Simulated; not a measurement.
A basis-limit estimate, worked out

An elementary step of C2H8OSi, singlet (CH₄Si ([CH3][SiH]) + CH₄O ([CH3][OH]) → C₂H₈OSi (CO[SiH2]C); bonds formed: Si1–H3; dative contacts that become bonds: Si1–O4; bonds broken: H3–O4). “Start” is the structure reached by relaxing down from the saddle towards the reactants; PBE0-D4/def2-TZVP structures. The saddle:

```csv
atom,x (Å),y (Å),z (Å)
Si1,0.9620,-0.4189,0.3284
C2,1.6268,1.3339,0.2315
H3,0.3633,-1.2811,-0.9360
O4,-0.5059,-0.4002,-0.8594
C5,-1.7527,-0.8693,-0.3680
H6,0.2420,-0.4808,1.6492
H7,2.3919,1.4812,1.0002
H8,2.0800,1.5399,-0.7393
H9,0.8252,2.0567,0.4105
H10,-1.6402,-1.8362,0.1356
H11,-2.1473,-0.1469,0.3513
H12,-2.4451,-0.9783,-1.2041
```

Computed with an electronic-structure code (basis: def2-TZVPP and def2-QZVPP); correlated methods freeze the cores.

Energies in eV:

| quantity | saddle | start |
| --- | --- | --- |
| Hartree–Fock, triple zeta (X = 3) | -12085.91504 | -12087.33708 |
| Hartree–Fock, quadruple zeta (X = 4) | -12086.37185 | -12087.78476 |
| MP2 correlation, X = 3 | -20.40551 | -19.74608 |
| MP2 correlation, X = 4 | -21.79862 | -21.13028 |
| CCSD(T) correlation, X = 3 | -22.42205 | -21.87473 |

Work out the barrier at the basis limit: extrapolate Hartree–Fock as E(X) = E∞ + A exp(−7.88 √X) and the MP2 correlation as E(X) = E∞ + B X^−2.97 (the exponents that Neese and Valeev fitted for def2-TZVPP and QZVPP), then add CCSD(T) − MP2 in triple zeta.

Each step is linear, so take the differences first (saddle − start): Hartree–Fock 1.42204 (X = 3) and 1.41291 (X = 4); MP2 correlation -0.65943 and -0.66834; CCSD(T) correlation -0.54732.
Two points give E∞ = E(4) + w [E(4) − E(3)], with w = 1/(exp(7.88 (2 − √3)) − 1) = 0.1377 for Hartree–Fock and w = 1/((4/3)^2.97 − 1) = 0.7407 for the correlation.
Hartree–Fock: 1.41291 + 0.1377 × (-0.00913) = 1.4117 eV.
MP2 correlation: -0.66834 + 0.7407 × (-0.00891) = -0.6749 eV.
CCSD(T) − MP2: -0.54732 − (-0.65943) = 0.1121 eV.
Sum: 1.4117 + (-0.6749) + 0.1121 = 0.8489 eV, or 19.58 kcal/mol. Plain CCSD(T) in triple zeta gives 0.8747 eV, so the larger basis shifts the result by -0.0258 eV.

The T1 diagnostic stays at or below 0.014. The restricted Hartree–Fock reference is unstable towards an unrestricted one at one or more of these structures.

Losses and insertions of silylenes and their heavier kin drive the gas-phase chemistry of silicon and germanium vapour deposition.

Labels in which every atom is bracketed show which atoms are joined, not bond orders.

For scale, one of the runs: CCSD(T)/def2-TZVPP, 247 basis functions (an equivalent command: `dft run in.yaml --threads 4`). Time: 96 s of wall clock on 4 CPU threads; the host was shared. Peak host memory: 5.1 GiB.
